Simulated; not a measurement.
Calculated with an electronic-structure code (gas phase, PBE0-D4/def2-TZVP geometries, no zero-point term in ΔE). CBS: MP2 limit from def2 TZ/QZ plus the TZ coupled-cluster correction, frozen cores. Functionals use def2-TZVPP. B3LYP here is the variant with VWN-RPA as its local correlation; programs differ in this. HSE06 is defined as in plane-wave codes. Scalar relativity is left out up to krypton. Each species was taken in one conformer, which may not be the lowest.

Reaction (substitution at a C–O bond): `C[O][Zn][O]C` + `O[SiH](F)[SiH3]` → `CO[SiH](F)[SiH3]` + `C[O][Zn][OH]`

**Question.** Is it downhill or uphill in electronic energy at CCSD(T)/CBS, and by how much? (An estimate is asked.)

**Answer.** The program gave: Downhill: ΔE = -0.14 eV.

**Question.** What do these levels give: B3LYP-D4, HSE06-D4, revPBE, HSE06, BHLYP, MP2/def2-SVP? (An estimate is asked.)

**Answer.** The calculation gave: B3LYP-D4 -0.13, HSE06-D4 -0.12, revPBE -0.10, HSE06 -0.11, BHLYP -0.11, MP2/def2-SVP -0.02 eV.

Largest T1 diagnostic among the species: 0.017.

Leaving LDA and LC-ωPBE aside and taking each functional with its dispersion term where it has one, the values, not all of them listed here, spread over 0.02 eV, from ωB97M-V to r2SCAN-D4. At CCSD(T), def2-SVP lies +0.13 eV from the extrapolated value and def2-TZVPP +0.01 eV. In def2-TZVPP, CCSD(T) changes the Hartree–Fock value by −0.03 eV (the triples alone add −0.00 eV) and MP2 by −0.05 eV.

Wall times of runs on species here (8 to 12 atoms): LC-wPBE/def2-TZVPP single point (3 runs), 1.9 to 3.1 s each on 4 threads; B3LYP-D4/def2-TZVPP single point (4 runs), 3.2 to 7.5 s each on 2 to 4 threads; HSE06-D4/def2-TZVPP single point, 19 s on 2 threads; CCSD(T)/def2-TZVPP single point (2 runs), 2.3 to 3.9 min each on 2 to 4 threads. They ran on Arm Neoverse V1 or Arm Neoverse V2 (where recorded). Some hosts were shared with other jobs. The program was a development build.
